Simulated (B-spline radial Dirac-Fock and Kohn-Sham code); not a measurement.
## Photoemission from Am at 6000 eV, detector at θ = 60°, φ = 180°

System: the Am atom, configuration [Rn] 5f7 7s2. Model: Dirac-Hartree-Slater photoionisation with a Latter tail; cross sections with all multipoles, angular parameters from the dipole term and its interference with E2. Program: a radial B-spline solver. Thresholds are tabulated edges, those marked * orbital energies of the model. For linearly polarised light dσ/dΩ = σ/(4π) [1 + β P₂(cos θ) + (δ + γ cos²θ) sin θ cos φ], with θ from the polarisation vector and φ the angle between the beam and the projection of the electron momentum on the plane normal to the polarisation. The dipole factor is 1 + βP₂ and the non-dipole term is the rest of the bracket. Open shells are filled statistically over j.

| subshell | threshold (eV) | σ (kb) | β | γ | δ | dipole factor | non-dipole term | dσ/dΩ (kb/sr) |
| --- | --- | --- | --- | --- | --- | --- | --- | --- |
| 3p1/2 | 5739.0 | 16.3 | 0.75 | 0.54 | 0.294 | 0.906 | -0.372 | 0.692 |
| 3p3/2 | 4698.0 | 43.7 | 1.24 | 0.21 | 0.038 | 0.845 | -0.079 | 2.66 |
| 3d3/2 | 4096.0 | 58.6 | 1.05 | -0.22 | 0.051 | 0.869 | +0.003 | 4.07 |
| 3d5/2 | 3890.0 | 77.8 | 1.16 | -0.09 | 0.049 | 0.855 | -0.023 | 5.15 |
| 4s | 1620.0 | 4.11 | 1.75 | 0.43 | -0.006 | 0.781 | -0.087 | 0.227 |
| 4p1/2 | 1438.0 | 5.38 | 1.67 | 0.05 | -0.013 | 0.791 | +0.001 | 0.339 |
| 4p3/2 | 1165.0 | 11.9 | 1.68 | -0.06 | 0.009 | 0.790 | +0.005 | 0.750 |
| 4d3/2 | 880.0 | 11.1 | 1.41 | 0.32 | 0.068 | 0.824 | -0.128 | 0.614 |
| 4d5/2 | 829.0 | 14.7 | 1.35 | 0.43 | 0.063 | 0.831 | -0.147 | 0.798 |
| 4f5/2 | 461.0 | 3.95 | 1.00 | 1.04 | 0.226 | 0.875 | -0.419 | 0.143 |
| 4f7/2 | 446.0 | 4.81 | 0.97 | 1.06 | 0.230 | 0.879 | -0.429 | 0.172 |
| 5s | 365.0 | 1.17 | 1.77 | 0.25 | -0.006 | 0.779 | -0.049 | 0.0682 |
| 5p1/2 | 298.0 | 1.42 | 1.72 | 0.01 | -0.013 | 0.785 | +0.010 | 0.0897 |
| 5p3/2 | 219.0 | 2.93 | 1.73 | -0.04 | 0.011 | 0.784 | 0.000 | 0.183 |
| 5d3/2 | 116.0 | 2.20 | 1.45 | 0.41 | 0.065 | 0.819 | -0.145 | 0.118 |
| 5d5/2 | 106.0 | 2.87 | 1.36 | 0.51 | 0.061 | 0.829 | -0.163 | 0.152 |
| 5f5/2 | 7.62* | 0.204 | 1.00 | 1.05 | 0.218 | 0.875 | -0.417 | 0.00744 |
| 5f7/2 | 6.29* | 0.241 | 0.96 | 1.08 | 0.223 | 0.880 | -0.427 | 0.00868 |
| 6s | 54.53* | 0.241 | 1.77 | 0.21 | -0.006 | 0.778 | -0.041 | 0.0142 |
| 6p1/2 | 34.60* | 0.244 | 1.73 | 0.00 | -0.013 | 0.784 | +0.011 | 0.0154 |
| 6p3/2 | 23.31* | 0.444 | 1.74 | -0.04 | 0.011 | 0.783 | -0.001 | 0.0276 |
| 7s | 5.29* | 0.0201 | 1.77 | 0.21 | -0.006 | 0.778 | -0.040 | 0.00118 |

Values without a named source are computed, but for edge energies of neutral atoms, which are taken from tables.
